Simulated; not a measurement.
A set of 12 reactions (redistribution), with CCSD(T)/CBS values in kJ/mol:

```json
{"reaction": "`CC(C)[Si]Cl` + `[SiH3][N]([SiH3])[InH2]` → `[SiH3]N([SiH3])[Si]Cl` + `C[CH](C)[InH2]`", "ΔE": "-46.9"}
{"reaction": "`[OH][Cd][Cl]` + `CC[SiH](F)Br` → `[Cl][Cd][Br]` + `CC[SiH](O)F`", "ΔE": "-146.8"}
{"reaction": "`N[Si](F)([SiH3])Cl` + `[NH2][Al]([SH])[Cl]` → `N[Si](N)([SiH3])Cl` + `[F][Al]([SH])[Cl]`", "ΔE": "-10.8"}
{"reaction": "`C[Si](C)(C)[Al]([F])[Cl]` + `BOC(C)C` → `CC(C)[O][Al]([F])[Cl]` + `B[Si](C)(C)C`", "ΔE": "55.5"}
{"reaction": "`C[SiH](F)CS` + `C[SiH2][AlH][OH]` → `O[SiH](F)CS` + `[CH3][AlH][SiH2]C`", "ΔE": "41.0"}
{"reaction": "`O[SiH2]BO[SiH3]` + `[OH][Al]([F])[ZnH]` → `O[SiH2][BH][ZnH]` + `[OH][Al]([F])[O][SiH3]`", "ΔE": "21.8"}
{"reaction": "`C[Si](N)(N)N` + `CBS[SiH3]` → `N[SiH](N)N` + `CCBS[SiH3]`", "ΔE": "55.8"}
{"reaction": "`C[O][GeH]([F])[Cl]` + `S[Si](S)(Cl)Cl` → `C[O][GeH]([F])[SH]` + `S[Si](Cl)(Cl)Cl`", "ΔE": "-11.9"}
{"reaction": "`C[SiH2]B(F)F` + `[SiH3][O][GeH3]` → `C[SiH2][O][GeH3]` + `FB(F)[SiH3]`", "ΔE": "-8.9"}
{"reaction": "`[Cl][GeH]1[CH2][O]1` + `CB(C)CO` → `[OH][GeH]1[CH2][O]1` + `CB(C)CCl`", "ΔE": "7.3"}
{"reaction": "`C[O][In]([OH])[SH]` + `CC(C)[O][Sn][Cl]` → `C[O][In]([OH])[O]C(C)C` + `[SH][Sn][Cl]`", "ΔE": "35.9"}
{"reaction": "`C[S][GeH]([CH3])[Cl]` + `C=C(N)[SiH3]` → `C[S][GeH2][Cl]` + `C=C([SiH3])NC`", "ΔE": "68.0"}
```

Gas-phase electronic energies from the program, PBE0-D4/def2-TZVP geometries. CCSD(T)/CBS adds triple-zeta CCSD(T) − MP2 to the extrapolated MP2 energy (def2 sets, frozen cores). This one scheme is used for every species. DFT in def2-TZVPP. B3LYP here is the variant with VWN-RPA as its local correlation; programs differ in this. def2 core potentials past Kr. For Br, Cd, Ge, In, Sn outer-core shells are correlated without core-valence functions, which leaves a few kJ/mol of doubt a bond. Scalar relativity is left out up to krypton. One conformer a species, not always the lowest.

Problem. Give the mean, mean absolute and largest difference (level minus CCSD(T)/CBS, kJ/mol) for: PBE-D4, PBE0-D4, B3LYP-D4, B2PLYP, PBE, r2SCAN, PBE0, B3LYP, HF/def2-TZVPP, SCS-MP2/def2-TZVPP, CCSD(T)/def2-TZVPP, MP2/def2-QZVPP, SCS-MP2/def2-QZVPP, CCSD/CBS(def2). (Estimate.)

Solution. The calculation gave: 
```tsv
level	mean	mean absolute	largest
PBE-D4	4.0	7.1	20.0
PBE0-D4	2.2	4.4	12.7
B3LYP-D4	1.2	3.7	9.0
B2PLYP	0.9	2.5	5.5
PBE	4.2	7.4	21.6
r2SCAN	0.7	2.9	8.1
PBE0	2.3	4.8	14.2
B3LYP	1.6	4.5	12.0
HF/def2-TZVPP	-2.9	8.5	-40.2
SCS-MP2/def2-TZVPP	-0.7	2.5	-4.2
CCSD(T)/def2-TZVPP	-0.1	0.8	-2.5
MP2/def2-QZVPP	-0.2	2.9	-5.8
SCS-MP2/def2-QZVPP	-0.6	2.3	-4.1
CCSD/CBS(def2)	-0.6	1.5	-5.8
```

The largest T1 diagnostic in the set is 0.016, for `C[O][In]([OH])[SH]` (customary mark 0.02).

CCSD(T)/CBS is a level of theory with its own doubt, and the functionals carry their triple-zeta basis error, so these figures describe this set and don't rank the functionals.

Wall-clock times of runs on species here (3 to 19 atoms): PBE-D4/def2-TZVPP single point (48 runs), 1.2 to 19 s each on 2 to 4 threads, plus one NVIDIA H100 GPU for 5 of the runs; PBE0-D4/def2-TZVPP single point (48 runs), 1.6 to 23 s each on 2 to 4 threads, plus one NVIDIA H100 GPU for 5 of the runs; MP2/def2-QZVPP single point (44 runs), 4.6 to 49 s each on 2 to 4 threads, plus one NVIDIA H100 GPU for 8 of the runs; PBE0-D4/def2-TZVP relaxation (47 runs), 9.5 s to 2.2 min each on 2 to 4 threads, plus one NVIDIA H100 GPU for 9 of the runs; PBE0-D4/def2-TZVP vibrational analysis (33 runs), 23 s to 10 min each on 2 to 4 threads, plus one NVIDIA H100 GPU for 2 of the runs; CCSD(T)/def2-QZVPP single point (2 runs), 15 s to 5.9 min each on one NVIDIA H100 GPU, with 2 to 3 threads. They ran on various AMD EPYC, Arm Neoverse and Intel Xeon processors (where recorded). Some hosts and some GPUs were shared, and the program was a development build.
